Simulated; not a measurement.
Tetrapyrazinoporphyrazine complexes: PBE0-D4/def2-SVP single points on relaxed structures, gas phase. Core potentials for Os, no spin–orbit coupling. HOMO and LUMO are taken over both spins. Binding counts from free atoms in the multiplicity of their measured ground term, without zero-point energy. Singlets are spin-restricted. The spins of the ions were chosen, not always searched. Names give formal oxidation states. A dash marks a value that wasn't run or was left out as unsound. The structures are stationary points that may keep the symmetry of their start. Remarks come from the PBE and PBE0 runs and from stability tests at other levels; not every state was tested. HOMO above LUMO (over both spins in singlets and doublets, within one spin in higher multiplets; at PBE or PBE0), or a gap under 0.15 eV within one spin, warns that the state may not be the lowest or that an electron is smeared out.

| species | atoms | state | geometry | HOMO (eV) | LUMO (eV) | gap (eV) | vertical IE (eV) | binding per atom (eV) | lowest of the spins relaxed | point group (within 0.1 Å) | remarks |
| --- | --- | --- | --- | --- | --- | --- | --- | --- | --- | --- | --- |
| Cr tetrapyrazinoporphyrazine (C24H8CrN16) | 49 | quintet; oxidised ion sextet | r2SCAN-D4/def2-SVP | -6.18 | -3.82 | 2.36 | 7.23 | 5.80 | – | – | gap within one spin near zero at PBE or PBE0 (+1 sextet), HOMO above LUMO (+1 sextet), spin-contaminated (⟨S²⟩ up to 3.01) (triplet) |
| Ni tetrapyrazinoporphyrazine (C24H8N16Ni) | 49 | singlet | r2SCAN-D4/def2-SVP | -6.25 | -3.60 | 2.65 | – | 5.80 | – | D4h | restricted SCF unstable in HF, gap within one spin near zero at PBE or PBE0 (+1 doublet), spin-contaminated (⟨S²⟩ up to 0.91) (+1 doublet), spin-contaminated (⟨S²⟩ up to 2.15) (triplet) |
| CrCl tetrapyrazinoporphyrazine (C24H8ClCrN16) | 50 | quartet; oxidised ion quintet | r2SCAN-D4/def2-SVP | -6.36 | -3.95 | 2.40 | 7.39 | 5.74 | – | C4v | gap within one spin near zero at PBE or PBE0 (+1 quintet), HOMO above LUMO (+1 quintet), lower spin may lie lower (+1 quintet), spin-contaminated (⟨S²⟩ up to 1.77) (doublet) |
| MnCl tetrapyrazinoporphyrazine (C24H8ClMnN16) | 50 | quintet; oxidised ion sextet | PBE-D4/def2-SVP | -6.46 | -4.05 | 2.40 | 7.49 | 5.72 | – | C4v | gap within one spin near zero at PBE or PBE0 (+1 sextet), HOMO above LUMO (+1 sextet), lower spin may lie lower (+1 sextet), spin-contaminated (⟨S²⟩ up to 2.31) (triplet) |

Estimate the rows for Co tetrapyrazinoporphyrazine (C24H8CoN16) (doublet, PBE-D4/def2-SVP geometry); OsCO tetrapyrazinoporphyrazine (C25H8N16OOs) (singlet, r2SCAN-D4/def2-SVP geometry).


```json
{"species": "Co tetrapyrazinoporphyrazine (C24H8CoN16)", "atoms": "49", "state": "doublet", "geometry": "PBE-D4/def2-SVP", "HOMO (eV)": "-6.23", "LUMO (eV)": "-3.61", "gap (eV)": "2.62", "vertical IE (eV)": "–", "binding per atom (eV)": "5.80", "lowest of the spins relaxed": "–", "point group (within 0.1 Å)": "D4h", "remarks": "–"}
{"species": "OsCO tetrapyrazinoporphyrazine (C25H8N16OOs)", "atoms": "51", "state": "singlet", "geometry": "r2SCAN-D4/def2-SVP", "HOMO (eV)": "-6.42", "LUMO (eV)": "-3.62", "gap (eV)": "2.80", "vertical IE (eV)": "7.44", "binding per atom (eV)": "5.86", "lowest of the spins relaxed": "singlet, of singlet/triplet", "point group (within 0.1 Å)": "C4v", "remarks": "gap within one spin near zero at PBE or PBE0 (+1 doublet)"}
```

The gap (eV) runs from 2.36 (Cr tetrapyrazinoporphyrazine) to 2.80 (OsCO tetrapyrazinoporphyrazine). The vertical IE (eV) runs from 7.23 (Cr tetrapyrazinoporphyrazine) to 7.49 (MnCl tetrapyrazinoporphyrazine).

Cost: 20 of the runs behind this (inputs of 49 to 51 atoms) needed 5 to 94 s of wall time each (median 15 s), on one NVIDIA H100 GPU, with 2 to 4 threads of AMD EPYC 7R13. For example: PBE0-D4/def2-SVP single point (12 runs, 49 to 51 atoms), 5 to 20 s each; PBE-D4/def2-SVP relaxation (2 runs, 49 to 50 atoms), 31 to 45 s each; r2SCAN-D4/def2-SVP relaxation (4 runs, 49 to 51 atoms), 35 to 94 s each. Launch command of the longest: `dft run in.yaml --threads 2 --pin off --events-out ev --progress --plain --max-ram 22528MiB --backend cuda --devices 0, --max-vram 18GiB`. Each time covers all that its run computed. The hosts and some GPUs were shared with other jobs. The program was a development build.
